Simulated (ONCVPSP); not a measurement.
Cutoff test, aluminium (Al), ONCV

aluminium (Al), optimised norm-conserving Vanderbilt (ONCV), made with ONCVPSP 4.0.1 (LDA (Perdew-Zunger), scalar-relativistic). Core [Ne], reference 3s2 3p1. Waves: 3s: rc 2.20 bohr, ncon 4, nbas 7, qcut 3.7 1/bohr, 1 projector; 3p: rc 1.90 bohr, ncon 5, nbas 10, qcut 4.3 1/bohr, 2 projectors, debl 3.9 Ha; d scattering state at 0.37 Ha: rc 2.10 bohr, ncon 4, nbas 8, qcut 5 1/bohr, 2 projectors, debl 1.9 Ha. Local part: polynomial inside 1.50 bohr (lpopt 3, dvloc0 0 Ha). Core correction: Teter function fitted to the true core (icmod 2), fcfact 0.45.

Problem. For each optimised wave give the share of its norm inside rc, the residual kinetic energy above qcut (Ha) and the cutoffs (Ha) for errors of 10, 1, 0.1 and 0.01 mHa per electron.

Solution.

```tsv
wave	norm inside rc	residual KE	10 mHa	1 mHa	0.1 mHa	0.01 mHa
3s	0.424	1.7e-04	3.3	5.4	7.9	22.4
3p	0.130	1.2e-04	1.3	2.2	10.9	84.8
p projector 2	0.158	1.7e-02	14.3	100.5	117.8	127.7
d projector 1	0.301	9.0e-05	6.2	9.5	12.4	45.8
d projector 2	0.185	4.4e-03	11.2	17.6	58.1	68.8
```

The occupied waves need 5.4 Ha and 11 Ha for 1 and 0.1 mHa. The cutoffs count occupied waves only; projector 2 of the p channel, the hardest unoccupied one, needs 101 Ha at the loose tolerance.

The ONCVPSP run behind this took 2 s (wall time) on one thread (processor not recorded).
